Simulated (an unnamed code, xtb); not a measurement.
# Two isomers of C4H6F3P

Structure I: `C/C=P/CC(F)(F)F`, a singlet. Structure II: `C[C@@H]1P[C@H]1C(F)(F)F`, a singlet. Both are isolated molecules in the gas phase, relaxed with PBE-D3(BJ)/def2-SVP, each in the lowest conformer that the search found.

Question: Estimate E(II) − E(I) at the level CCSD(T)/def2-SVP + ΔMP2/def2-TZVPP.

Answer: Calculated at CCSD(T)/def2-SVP + ΔMP2/def2-TZVPP: E(II) − E(I) = −1.72 kcal/mol, so structure II lies lower.

How the difference moves with the method:

| level | geometry | E(II) − E(I) (kcal/mol) | departure from the last row (kcal/mol) | job, with rough time for the two |
| --- | --- | --- | --- | --- |
| GFN2-xTB | GFN2-xTB | −8.44 | −6.72 | optimisation |
| HF/STO-3G | GFN2-xTB | −13.95 | −12.24 | single point, 0.44 s |
| r2SCAN-D4/def2-SVP | GFN2-xTB | −4.70 | −2.99 | single point, 4.3 s |
| PBE-D3(BJ)/def2-SVP | PBE-D3(BJ)/def2-SVP | −4.96 | −3.24 | optimisation, 28 s |
| HF/def2-SVP | PBE-D3(BJ)/def2-SVP | −2.63 | −0.91 | part of the CCSD(T) run |
| MP2/def2-SVP | PBE-D3(BJ)/def2-SVP | −4.94 | −3.23 | part of the CCSD(T) run |
| CCSD(T)/def2-SVP | PBE-D3(BJ)/def2-SVP | −2.67 | −0.95 | single point |
| CCSD(T)/def2-SVP + ΔMP2/def2-TZVPP | PBE-D3(BJ)/def2-SVP | −1.72 |  | single point, 1.9 min |

As drawn, II has 1 C–C, 1 C–P, 1 P–H in place of 1 C=P, 1 C–H. Structure I has no ring, II a 3-membered ring.

None of the levels shown reverses the order. The largest departure from CCSD(T)/def2-SVP + ΔMP2/def2-TZVPP is that of HF/STO-3G, 12.24 kcal/mol. The last row adds to CCSD(T) the change of the MP2 difference between the two basis sets, here +0.95 kcal/mol.

With thermal terms from frequencies at re-optimised GFN2-xTB minima (ideal gas, soft modes damped towards free rotors, one conformer each, 298.15 K, 1 atm): on the last row, ΔE + ΔZPE = −1.95, ΔH = −2.43, ΔG = −1.20 kcal/mol.

The correlated steps freeze 12 core orbitals. Mirror images aren't counted in ΔG. Programs: unnamed code, xtb 6.7.1; the last row on 4 threads of Arm Neoverse V1 on a shared host.

Wall times with 14 atoms in the input: unnamed code (10 runs), 0.22 to 47 s each. They ran on 4 threads of Arm Neoverse V1. The machines were shared, so the times are rough. The unnamed code was a development build.
